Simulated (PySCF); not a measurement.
# Basis-set dependence of population analyses: `N[SiH](N)C(=O)O`

Species: CH6N2O2Si.
Bonds: N1–Si2, Si2–N3, Si2–C4, C4–O5 (double), C4–O6. Hydrogens: H7, H8 on N1; H9 on Si2; H10, H11 on N3; H12 on O6.

PBE0 throughout (PySCF), one geometry, spherical d and f functions. Geometry: PBE0-D3(BJ)/def2-SVP, one conformer, isolated molecule. Atoms taken as equivalent share a column and are averaged. The first 7 of 8 kinds of atom are listed.

Mulliken charges (e):

```json
{"basis": "STO-3G", "functions": "40", "N1/N3": "-0.599", "Si2": "+0.896", "C4": "+0.047", "O5": "-0.255", "O6": "-0.265", "H7/H8/H10/H11": "+0.173", "H9": "-0.138"}
{"basis": "6-31G", "functions": "70", "N1/N3": "-0.992", "Si2": "+1.096", "C4": "+0.239", "O5": "-0.422", "O6": "-0.555", "H7/H8/H10/H11": "+0.346", "H9": "-0.135"}
{"basis": "pcSseg-0", "functions": "70", "N1/N3": "-1.068", "Si2": "+1.482", "C4": "+0.156", "O5": "-0.497", "O6": "-0.592", "H7/H8/H10/H11": "+0.329", "H9": "-0.093"}
{"basis": "6-31G*", "functions": "100", "N1/N3": "-0.913", "Si2": "+0.746", "C4": "+0.361", "O5": "-0.435", "O6": "-0.593", "H7/H8/H10/H11": "+0.359", "H9": "-0.105"}
{"basis": "cc-pVDZ", "functions": "118", "N1/N3": "-0.297", "Si2": "+0.490", "C4": "+0.073", "O5": "-0.264", "O6": "-0.197", "H7/H8/H10/H11": "+0.113", "H9": "-0.102"}
{"basis": "def2-SVP", "functions": "118", "N1/N3": "-0.399", "Si2": "+0.634", "C4": "+0.032", "O5": "-0.274", "O6": "-0.224", "H7/H8/H10/H11": "+0.143", "H9": "-0.113"}
{"basis": "aug-cc-pVDZ", "functions": "196", "N1/N3": "-0.310", "Si2": "+0.785", "C4": "+0.593", "O5": "-0.536", "O6": "-0.436", "H7/H8/H10/H11": "-0.024", "H9": "+0.203"}
{"basis": "6-311+G(2d,p)", "functions": "206", "N1/N3": "-0.875", "Si2": "+1.295", "C4": "+0.071", "O5": "-0.432", "O6": "-0.382", "H7/H8/H10/H11": "+0.246", "H9": "-0.080"}
{"basis": "def2-TZVP", "functions": "228", "N1/N3": "-0.620", "Si2": "+0.504", "C4": "+0.191", "O5": "-0.323", "O6": "-0.380", "H7/H8/H10/H11": "+0.247", "H9": "-0.048"}
{"basis": "cc-pVTZ", "functions": "268", "N1/N3": "-0.340", "Si2": "+0.401", "C4": "+0.148", "O5": "-0.308", "O6": "-0.263", "H7/H8/H10/H11": "+0.147", "H9": "-0.085"}
{"basis": "IGLO-III", "functions": "279", "N1/N3": "-0.694", "Si2": "+1.045", "C4": "+0.283", "O5": "-0.459", "O6": "-0.410", "H7/H8/H10/H11": "+0.207", "H9": "-0.188"}
{"basis": "pcSseg-2", "functions": "307", "N1/N3": "-0.546", "Si2": "+0.837", "C4": "+0.269", "O5": "-0.412", "O6": "-0.346", "H7/H8/H10/H11": "+0.167", "H9": "-0.139"}
```

IAO charges (e):

```csv
basis,functions,N1/N3,Si2,C4,O5,O6,H7/H8/H10/H11,H9
STO-3G,40,-0.697,+1.004,+0.026,-0.262,-0.303,+0.200,-0.133
6-31G,70,-0.819,+0.976,+0.214,-0.417,-0.463,+0.276,-0.126
pcSseg-0,70,-0.798,+1.004,+0.200,-0.412,-0.449,+0.262,-0.137
6-31G*,100,-0.838,+1.084,+0.251,-0.446,-0.482,+0.270,-0.163
cc-pVDZ,118,-0.831,+1.071,+0.250,-0.439,-0.481,+0.268,-0.163
def2-SVP,118,-0.825,+1.084,+0.245,-0.440,-0.477,+0.264,-0.170
aug-cc-pVDZ,196,-0.861,+1.083,+0.264,-0.456,-0.497,+0.280,-0.157
"6-311+G(2d,p)",206,-0.872,+1.117,+0.259,-0.458,-0.498,+0.281,-0.166
def2-TZVP,228,-0.871,+1.128,+0.259,-0.458,-0.497,+0.279,-0.170
cc-pVTZ,268,-0.865,+1.114,+0.259,-0.455,-0.496,+0.278,-0.168
IGLO-III,279,-0.874,+1.126,+0.258,-0.458,-0.499,+0.281,-0.168
pcSseg-2,307,-0.873,+1.127,+0.259,-0.458,-0.499,+0.280,-0.169
```

Some averages cover members that differ in this geometry, most widely: H7/H8/H10/H11, Mulliken in aug-cc-pVDZ -0.071 to +0.040; N1/N3, Mulliken in aug-cc-pVDZ -0.336 to -0.285; N1/N3, Mulliken in 6-311+G(2d,p) -0.901 to -0.850; H7/H8/H10/H11, Mulliken in 6-311+G(2d,p) +0.232 to +0.261 e.

Which scheme is steadiest as the basis changes?

Largest range over the bases for any column: IAO 0.24 e, Mulliken 1.08 e. IAO charges move least and Mulliken charges most, counted in e. Without the minimal STO-3G basis the ranges are IAO 0.15, Mulliken 1.08 e.

How much do the charges still move between the two largest bases, IGLO-III and pcSseg-2?

At most, over all atoms: Mulliken 0.207 e, IAO 0.001 e.

What do the same runs give for the total energy, the frontier levels and the dipole moment?

```tsv
basis	energy (Eh)	HOMO (eV)	LUMO (eV)	μ (D)
STO-3G	-583.3760	-3.26	3.97	0.88
6-31G	-590.6025	-7.01	-0.21	1.30
pcSseg-0	-589.7048	-7.08	-0.24	1.41
6-31G*	-590.7442	-6.95	0.11	1.65
cc-pVDZ	-590.7896	-6.91	0.07	1.74
def2-SVP	-590.4636	-7.02	-0.05	1.75
aug-cc-pVDZ	-590.8290	-7.33	-0.62	1.78
6-311+G(2d,p)	-590.8997	-7.38	-0.62	1.77
def2-TZVP	-590.9278	-7.30	-0.43	1.78
cc-pVTZ	-590.9164	-7.22	-0.32	1.79
IGLO-III	-590.9357	-7.35	-0.52	1.82
pcSseg-2	-590.9374	-7.37	-0.53	1.79
```

The dipole is fixed by the density alone, so its range of 0.94 D shows that the density itself changes with the basis, not only its division among atoms.

Timing: 12 timed runs behind this (inputs of 12 atoms) needed 2.8 to 43 s of wall time each (median 15 s), on one thread of Arm Neoverse V2. Of these: PBE0/STO-3G NMR shielding, 2.8 s; PBE0/6-31G NMR shielding, 5.7 s; PBE0/def2-SVP NMR shielding, 8.6 s; PBE0/aug-cc-pVDZ NMR shielding, 20 s; PBE0/IGLO-III NMR shielding, 32 s; PBE0/pcSseg-2 NMR shielding, 43 s. This isn't a like-for-like benchmark. The hosts were shared with other jobs, which can slow a run.
